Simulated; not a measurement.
Species: Ts I. Configuration: [Rn] 5f14 6d10 7s2 7p3 6f2 (a chosen configuration; the ground configuration is not known).

Calculated with a radial shooting solver on a logarithmic mesh with Libxc functionals: scalar-relativistic Kohn-Sham, AM05, spin-polarised, spherical densities, finite nucleus; open shells are filled with parallel spins first (spin-orbit coupling, left out, can overturn this in heavy ions); Fermi nuclear charge, rms radius 6.13 fm (estimated from 0.836 A^(1/3) + 0.57 fm).

Energy parts (Ry):
part                        energy
total                 -105729.3680
kinetic                146060.7308
electron-nucleus      -287195.2424
Hartree                 36846.0099
exchange-correlation    -1440.8661

Orbitals (lengths in bohr, moments of r in powers of bohr; <r^-3> diverges for s and p1/2; r(90%) holds 90 % of the orbital's charge):
orbital,occ.,eigenvalue (Ry),<r^-3>,<r^2>,r(90%),<r^4>
1s up,1,-15959.29,-,0.0001194,0.0173,4.641e-08
1s down,1,-15959.29,-,0.0001194,0.0173,4.641e-08
2s up,1,-3326.061,-,0.001725,0.0601,5.457e-06
2s down,1,-3326.060,-,0.001725,0.0601,5.457e-06
2p up,3,-2412.517,144400,0.001901,0.0647,7.371e-06
2p down,3,-2412.515,144400,0.001901,0.0647,7.371e-06
3s up,1,-902.5194,-,0.01135,0.147,0.0001970
3s down,1,-902.5174,-,0.01135,0.147,0.0001970
3p up,3,-660.4062,38760,0.01423,0.166,0.0003178
3p down,3,-660.4043,38750,0.01423,0.166,0.0003178
3d up,5,-527.1017,3163,0.01228,0.159,0.0002613
3d down,5,-527.1000,3163,0.01228,0.159,0.0002613
4s up,1,-264.9702,-,0.05063,0.303,0.003654
4s down,1,-264.9680,-,0.05063,0.303,0.003654
4p up,3,-186.7956,11470,0.06635,0.348,0.006346
4p down,3,-186.7932,11470,0.06635,0.348,0.006346
4d up,5,-136.2235,888.5,0.07178,0.367,0.007754
4d down,5,-136.2210,888.5,0.07178,0.367,0.007753
4f up,7,-91.04841,208.5,0.06410,0.358,0.006839
4f down,7,-91.04600,208.5,0.06410,0.358,0.006839
5s up,1,-73.11199,-,0.1917,0.582,0.05081
5s down,1,-73.10774,-,0.1917,0.582,0.05080
5p up,3,-46.70951,3408,0.2642,0.686,0.09763
5p down,3,-46.70522,3408,0.2642,0.686,0.09762
5d up,5,-27.93910,236.8,0.3348,0.781,0.1623
5d down,5,-27.93386,236.8,0.3347,0.781,0.1622
5f up,7,-11.02117,43.16,0.4509,0.931,0.3247
5f down,7,-11.01449,43.17,0.4507,0.931,0.3245
6s up,1,-15.88739,-,0.7499,1.15,0.7774
6s down,1,-15.87724,-,0.7500,1.15,0.7773
6p up,3,-8.30304,774.6,1.170,1.45,1.941
6p down,3,-8.29297,775.2,1.167,1.44,1.926
6d up,5,-3.01498,37.50,2.058,1.97,6.525
6d down,5,-2.97995,38.27,2.010,1.94,6.149
6f up,2,-0.03965,0.1239,96.14,14.4,17340
7s up,1,-2.52863,-,3.799,2.62,20.70
7s down,1,-2.41821,-,3.681,2.58,19.49
7p up,3,-1.08102,99.56,7.444,3.70,81.98
7p down,0,-0.90870,101.2,7.680,3.80,90.66
7d up,0,-0.23513,2.463,24.95,7.12,1088

The highest occupied level is 6f up at -0.539 eV. The configuration is held as typed, so some empty levels lie below it. The electron density at the nucleus is 6.496e+07 e/bohr^3 (large components only). Summed over all electrons, <r^2> = 264.9 bohr^2, which gives a Langevin (diamagnetic) susceptibility term of -210 x 10^-6 cm^3/mol. The spin density at the nucleus is -279.0 e/bohr^3 (1s -9.5, 2s 3.8, 3s 1.8, 4s 0.3, 5s 0.8, 6s 1.4, 7s -277.5).

Cost: the calculation behind this took 0.51 s of wall time on one thread (processor not recorded).
